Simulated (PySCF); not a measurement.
ClHg (SMILES [Cl][Hg+]), charge +1, singlet, geometry from GFN2-xTB (such geometries of metal compounds can be far from the true shape) (core potentials on Hg).

PySCF was given this input:
```python
from pyscf import gto, scf, dft

mol = gto.M(
    atom='''
Hg   -0.00000000   -0.00000000   -0.38734488
Cl    0.00000000    0.00000000    1.82279944
''',
    basis='def2-svp',
    ecp={'Hg': 'def2-svp'},
    charge=1,
    verbose=3,
)

mf = dft.RKS(mol)
mf.xc = 'pbe0'
mf.kernel()
```

Q: Estimate the total energy that PySCF with PBE0/def2-SVP returns for this input.

A: -613.040177 Ha

Q: Estimate the HOMO-LUMO gap that PBE0/def2-SVP returns for this input.

A: 3.76 eV

Q: Give the HOMO energy at the level PBE0/def2-SVP.

A: -15.21 eV

Q: Estimate the Mulliken (on the basis functions themselves) charges in atom order that PBE0/def2-SVP returns for this input.

A: Hg1 0.99, Cl2 0.01

Q: Estimate the nuclear repulsion energy that PBE0/def2-SVP returns for this input.

A: 81.4066 Eh

Q: What number of basis functions does PBE0/def2-SVP give?

A: 50
